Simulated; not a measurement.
Correlation energies from several functionals, in hartree. Species: N3+ [He] 2s2; Se4+ [Ar] 3d10 4s2; Rb4+ [Ar] 3d10 4s2 4p3; No2+ [Rn] 5f14. All-electron calculation, non-relativistic Kohn-Sham, PBE, spin-polarised, spherical densities, point nucleus. Program: a radial shooting solver on a logarithmic mesh with Libxc functionals. Every spin shell is full or empty, so the densities are truly spherical. Functionals are evaluated on that one density, not self-consistently.

| functional | N3+ | Se4+ | Rb4+ | No2+ |
|---|---|---|---|---|
| PW92 | -0.29214 | -2.8619 | -3.1305 | -10.912 |
| VWN5 | -0.29344 | -2.8753 | -3.1455 | -10.955 |
| Wigner | -0.20357 | -1.6153 | -1.7029 | -5.4573 |
| Chachiyo | -0.28622 | -2.8223 | -3.0851 | -10.803 |
| PBE | -0.098790 | -1.4946 | -1.6466 | -6.5833 |
| LYP | -0.11995 | -1.5123 | -1.6388 | -5.6083 |
| P86 | -0.11443 | -1.7039 | -1.8776 | -7.3593 |
| AM05 | -0.25631 | -2.6422 | -2.8971 | -10.341 |
| revTPSS | -0.10539 | -1.5194 | -1.6721 | -6.6242 |
| SCAN | -0.099984 | -1.5050 | -1.6505 | -6.6441 |
| r2SCAN | -0.10031 | -1.5162 | -1.6646 | -6.6479 |
| Tao-Mo | -0.077272 | -1.4306 | -1.5760 | -6.4668 |

Time and hardware: 4 timed runs behind this took 0.13 to 0.49 s of wall time each, on one thread (processor not recorded).
